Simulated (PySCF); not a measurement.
Al(H)2(Me)(SH2) (CH₇AlS), SMILES S.[CH3][AlH2] (of its parts, which are bonded in the computed structure), neutral, multiplicity 1.

Geometry optimised at B3LYP-D3(BJ)/def2-SVP.

All values below come from B3LYP-D3(BJ)/def2-SVP in PySCF.

Frequencies are harmonic and unscaled.

```
mode  ν (cm⁻¹)  IR (km/mol)  Raman (Å⁴/amu)  depolarisation  moving atoms (share of kinetic energy)
----  --------  -----------  --------------  --------------  --------------------------------------
1           92         13.4             1.0            0.75                                  H 95 %
2          117          3.5             1.5            0.64         C 37 %, H 31 %, S 18 %, Al 15 %
3          125          0.6             0.1            0.75                                  H 96 %
4          198         14.4             0.2            0.05                         Al 48 %, S 47 %
5          290         14.9             0.1            0.75                                  H 98 %
6          405          1.0             4.6            0.63                                  H 92 %
7          409         15.0             2.6            0.75                                  H 97 %
8          564         41.8            11.1            0.65                          H 77 %, C 19 %
9          572          0.9            27.5            0.75                                  H 95 %
10         624         52.7            14.1            0.17                 C 38 %, H 35 %, Al 27 %
11         723        376.5             6.5            0.66                  H 80 %, C 11 %, Al 9 %
12         746         83.7             3.2            0.75                          H 75 %, C 19 %
13         786        252.1            11.6            0.75                                  H 92 %
14        1186          1.5            17.1            0.69                                  H 97 %
15        1217         17.5             1.2            0.02                          H 80 %, C 20 %
16        1432          0.7             9.9            0.72                                  H 95 %
17        1436          1.8            13.9            0.75                                  H 95 %
18        1880        295.4            55.1            0.75                                  H 95 %
19        1887        145.8           205.3            0.05                                  H 98 %
20        2666          1.9           129.6            0.08                                  H 97 %
21        2685          1.4            83.0            0.75                                  H 97 %
22        3003          9.9           138.6            0.01                                  H 97 %
23        3082         16.7           109.1            0.74                           H 91 %, C 9 %
24        3090         19.5            77.4            0.75                           H 91 %, C 9 %
```
